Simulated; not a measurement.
Oligo(thienothiophene): gap (eV) against size, from the program at PBE-D4/def2-SVP, gas phase, singlets. n counts repeat units. The structures are stationary points that may keep the symmetry of their start.

```csv
species,geometry,n,1/n,gap (eV)
C36H14S12,PBE-D4/def2-SVP,6,0.167,1.36
C42H16S14,PBE-D4/def2-SVP,7,0.143,1.30
C48H18S16,PBE-D4/def2-SVP,8,0.125,1.26
C54H20S18,PBE-D4/def2-SVP,9,0.111,1.23
```

Fit a straight line in 1/n and predict the value for C60H22S20 (n = 10, PBE-D4/def2-SVP geometry).

With x = 1/n and y = gap (eV): mean x = 0.1365, mean y = 1.288; Σ(x − x̄)(y − ȳ) = 0.004075, Σ(x − x̄)² = 0.001755; slope b = 2.322, intercept a = ȳ − b·x̄ = 0.971. The residuals of the fitted rows reach 0.00. At x = 0.100 the line gives 0.971 + (2.322 × 0.100) = 1.20; the run gave 1.26, 0.06 more than the line. R² of the fitted rows is 1.00. The intercept, 0.971 eV, is the line's value for infinite size, a rough extrapolation from members this small. The gap is the Kohn–Sham HOMO–LUMO difference.

Run times: 27 timed runs behind this (inputs of 62 to 102 atoms) needed 6.5 s to 2.6 min of wall time each (median 15 s), on one NVIDIA H100 GPU, with 5 to 11 threads of AMD EPYC 7R13. The hosts and some GPUs were shared, and the program was a development build.
